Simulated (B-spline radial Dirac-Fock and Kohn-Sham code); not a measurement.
## Magnetic form factor of the 6d shell of Np

System: the free neptunium atom, [Rn] 5f4 6d2 7s1 (an excited configuration).

Method: Dirac-Fock orbitals of the configuration average with a finite nucleus. Computed with a radial finite-basis atomic code. ⟨j_K⟩ is the integral of the 6d radial density with the spherical Bessel function j_K(4πsr), s = sin θ/λ.

```
s (Å⁻¹)     ⟨j0⟩     ⟨j2⟩     ⟨j4⟩
      0   1.0000   0.0000   0.0000
   0.06   0.6978   0.1099   0.0076
   0.08   0.5350   0.1575   0.0188
    0.1   0.3843   0.1910   0.0343
   0.12   0.2579   0.2077   0.0518
   0.15   0.1201   0.2056   0.0760
   0.19   0.0183   0.1718   0.0970
   0.24  -0.0261   0.1149   0.1029
    0.3  -0.0252   0.0569   0.0898
   0.38  -0.0037   0.0123   0.0600
   0.47   0.0113  -0.0041   0.0299
   0.59   0.0121  -0.0021   0.0066
   0.74   0.0037   0.0052  -0.0014
   0.93  -0.0016   0.0061   0.0012
   1.17  -0.0002   0.0019   0.0040
   1.46   0.0019  -0.0005   0.0026
```

Radial moments of the shell: ⟨r²⟩ = 14.08, ⟨r⁴⟩ = 405.6, ⟨r⁶⟩ = 21270 in powers of bohr.
